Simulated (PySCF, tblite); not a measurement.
Isomers of C4H12OP2. Level: GFN2-xTB in tblite, geometry and Hessian alike; calculated harmonic values, unscaled, isolated species. The method is semi-empirical: single wavenumbers can be off by several per cent or more. Modes of hydrogen on phosphorus can be 10 to 20 % off. One conformer each.

Electronic energies: PBE0/pcSseg-1 single points on the GFN2-xTB geometries (PySCF, gas phase).

| SMILES | electronic energy, lowest = 0 (kJ/mol) |
| --- | --- |
| CC(C)(C)[P@H](=O)P | 32.8 |
| CP(C)C[P@H](C)=O | 0.0 |
| CC[P@@H](=O)CCP | 63.1 |
| COCP(C)CP | 175.1 |

Q: How do GFN2-xTB zero-point energies change the relative energies?

A: 
```csv
SMILES,ZPE (kJ/mol),of it from modes above 1550 cm⁻¹,electronic (kJ/mol),"with ZPE, lowest = 0 (kJ/mol)",lowest mode (cm⁻¹),rings
CP(C)C[P@H](C)=O,398.1,210.6,0.0,0.0,73,0
CC(C)(C)[P@H](=O)P,396.4,202.7,32.8,31.0,44,0
CC[P@@H](=O)CCP,395.9,201.1,63.1,60.8,57,0
COCP(C)CP,394.9,203.3,175.1,171.9,52,0
```

The zero-point energies span 3.2 kJ/mol, from `COCP(C)CP` to `CP(C)C[P@H](C)=O`. The order is unchanged.

Q: And how do the electronic energies of GFN2-xTB itself compare?

A: `CP(C)C[P@H](C)=O` 42.4; `CC(C)(C)[P@H](=O)P` 0.0; `CC[P@@H](=O)CCP` 48.5; `COCP(C)CP` 235.9 kJ/mol, lowest = 0. Against the energies above, taken from the same isomer `CP(C)C[P@H](C)=O`, the largest difference is 75.2 kJ/mol.

Q: What do entropy and thermal enthalpy add at 298.15 K and 1 bar (rigid rotor, harmonic oscillator, one conformer each)?

A: 
| SMILES | point group | symmetry number | S (J/(mol K)) | H − H(0) (kJ/mol) | ZPE + H − H(0) − TS (kJ/mol) |
| --- | --- | --- | --- | --- | --- |
| CP(C)C[P@H](C)=O | C1 | 1 | 415.2 | 30.48 | 304.8 |
| CC(C)(C)[P@H](=O)P | C1 | 1 | 418.5 | 30.68 | 302.3 |
| CC[P@@H](=O)CCP | C1 | 1 | 417.5 | 29.51 | 300.9 |
| COCP(C)CP | C1 | 1 | 419.8 | 30.36 | 300.1 |

Wall times with 19 atoms in the input, where recorded: PBE0/pcSseg-1 NMR shielding in PySCF (4 runs), 35 s to 2.1 min each. They ran on one thread of Arm Neoverse N1 or Intel Xeon Platinum 8488C (where recorded). Some hosts were shared with other jobs, which can slow a run.
